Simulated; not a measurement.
In III, configuration [Ar] 3d10 4s2 4p5 4d10 5s1 6s1 (not the ground configuration).

Calculated with a radial shooting solver on a logarithmic mesh with Libxc functionals: Dirac Kohn-Sham, LDA (Slater exchange, VWN5 correlation), spin-unpolarised, spherical densities, finite nucleus; open shells are shared between the two j in proportion to 2j + 1; Fermi nuclear charge, rms radius 4.6156 fm.

Energy parts (hartree):
| part | energy |
|---|---|
| total | -5873.57881 |
| kinetic | 6169.81504 |
| electron-nucleus | -14206.56677 |
| Hartree | 2316.68241 |
| exchange-correlation | -153.50948 |

Orbitals (lengths in bohr, moments of r in powers of bohr; <r^-3> diverges for s and p1/2):
\begin{tabular}{lrrr}
orbital & occ. & eigenvalue (hartree) & <r^-3> \\ \hline
1s1/2 & 2 & -1019.292 & - \\
2s1/2 & 2 & -153.6311 & - \\
2p1/2 & 2 & -143.4451 & - \\
2p3/2 & 4 & -135.7050 & 4016 \\
3s1/2 & 2 & -30.10163 & - \\
3p1/2 & 2 & -25.98193 & - \\
3p3/2 & 4 & -24.58352 & 738.8 \\
3d3/2 & 4 & -17.26361 & 115.4 \\
3d5/2 & 6 & -16.97674 & 108.0 \\
4s1/2 & 2 & -5.51657 & - \\
4p1/2 & 1.66667 & -4.15680 & - \\
4p3/2 & 3.33333 & -3.90340 & 133.9 \\
4d3/2 & 4 & -1.77194 & 14.48 \\
4d5/2 & 6 & -1.73678 & 13.42 \\
5s1/2 & 1 & -1.09779 & - \\
6s1/2 & 1 & -0.41209 & - \\
\end{tabular}

The highest occupied level is 6s1/2 at -11.213 eV. Summed over all electrons, <r^2> = 54.63 bohr^2, which gives a Langevin (diamagnetic) susceptibility term of -43.3 x 10^-6 cm^3/mol. The electron density at the nucleus is 1.74e+05 e/bohr^3.

Timing: the calculation behind this needed 0.09 s on one thread (processor not recorded).
